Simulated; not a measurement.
Values are calculated unless marked as measured or tabulated.
Species: neutral xenon. Configuration: [Kr] 4d10 5s2 5p5.5 5d0.5 (fractional occupations, a model configuration). Code: a radial shooting solver on a logarithmic mesh with Libxc functionals. Model: scalar-relativistic Kohn-Sham, LDA (Slater exchange, Perdew-Wang correlation), spin-unpolarised, spherical densities, point nucleus.

X-ray form factor f0, the Fourier transform of the density (f0(0) = 54):

| sin(theta)/lambda (1/angstrom) | f0 (electrons) |
|---|---|
| 0.05 | 52.566 |
| 0.1 | 49.934 |
| 0.15 | 46.563 |
| 0.2 | 43.145 |
| 0.25 | 40.031 |
| 0.3 | 37.289 |
| 0.4 | 32.657 |
| 0.5 | 28.764 |
| 0.6 | 25.463 |
| 0.8 | 20.623 |
| 1 | 17.574 |
| 1.25 | 14.849 |
| 1.5 | 12.454 |
| 2 | 8.534 |

Run time: the calculation behind this took 0.14 s on one thread of Arm Neoverse V2. The host was shared with other jobs.
